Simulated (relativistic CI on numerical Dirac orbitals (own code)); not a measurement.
# Cm⁵³⁺: sensitivity of the levels to the model

Base calculation: Dirac-Coulomb-Breit CI, separate exchange-only KLI orbitals for each configuration, model QED (radiative potential, 1s self-energy scaled to tabulated hydrogen-like ionisation energies), unscaled Slater integrals.

Configurations in the expansion (outside the closed core [Ar] 3d10): 4s²4p⁶4d⁷, 4s²4p⁶4d⁶4f, 4s²4p⁵4d⁸, 4s²4p⁵4d⁷4f, 4s4p⁶4d⁸, 4s4p⁶4d⁷4f, 4s²4p⁶4d⁶5s, 4s²4p⁶4d⁵4f5s, 4s²4p⁶4d⁶5p, 4s²4p⁵4d⁷5s, 4s²4p⁶4d⁶5f, 4p⁶4d⁸4f, 4s²4p⁶4d⁵5s5p, 4s²4p⁶4d⁶6s, 4s4p⁶4d⁷5s, 4p⁶4d⁹, 4p⁵4d¹⁰, 4p⁵4d⁹4f, 4s²4p⁶4d⁵5s², 4s²4p⁶4d⁴4f5s², 4s²4p⁵4d⁵4f5s², 4s4p⁶4d⁵4f5s², 4p⁶4d⁸5s, 4p⁵4d⁹5s, 4p⁵4d⁸4f5s, 4p⁶4d⁷5s², 4p⁶4d⁶4f5s², 4p⁵4d⁸5s², 4p⁵4d⁷4f5s². Double excitations out of closed p, d and f shells are left out; levels of such configurations are missing from the list, as are those of other unlisted configurations, and high levels can miss mixing partners.

The lowest level and the first level of each name with at least 55 % of one term (blank where a level has no safe partner in the second run):

```csv
Level,Base (cm⁻¹),Shift (cm⁻¹)
4s²4p⁶4d⁷ ⁴F9/2,0,0
4s²4p⁶4d⁷ ⁴F7/2,547175,+38
4s²4p⁶4d⁷ ⁴P5/2,606028,+25
4s²4p⁶4d⁷ ²H11/2,618980,+24
4s²4p⁶4d⁷ ²F7/2,655507,+14
4s²4p⁶4d⁷ ²F5/2,671821,+7
4s²4p⁶4d⁷ ²D3/2,768398,-17
4s²4p⁶4d⁷ ⁴F5/2,1130148,+67
4s²4p⁶4d⁷ ²H9/2,1173265,+60
4s²4p⁵4d⁸ ⁴G°11/2,2615652,-1301
```

At this charge energies of transitions that change n are usually good to better than 1 %, and those within a shell (Δn = 0) to a few per cent.

Task: One thing was changed in a second run, which moved the levels as shown. Which?
A. QED terms removed
B. Breit term removed
C. one mean potential for all configurations
D. only the first 3 configurations
E. configuration mixing switched off

Result: C. One mean potential for all configurations. One potential for all configurations removes the relaxation of the orbitals, which moves whole configurations and changes the integrals a little.

LS names give the leading component of a level, which can be under half, so a name can repeat, a term be missing and a line seem to break the LS rules.

Cost: of two timed runs behind this, the shorter needed 12 s of wall time and the longer 13 s, on one thread of Intel Xeon Platinum 8488C (Sapphire Rapids). The hosts were shared with other jobs.
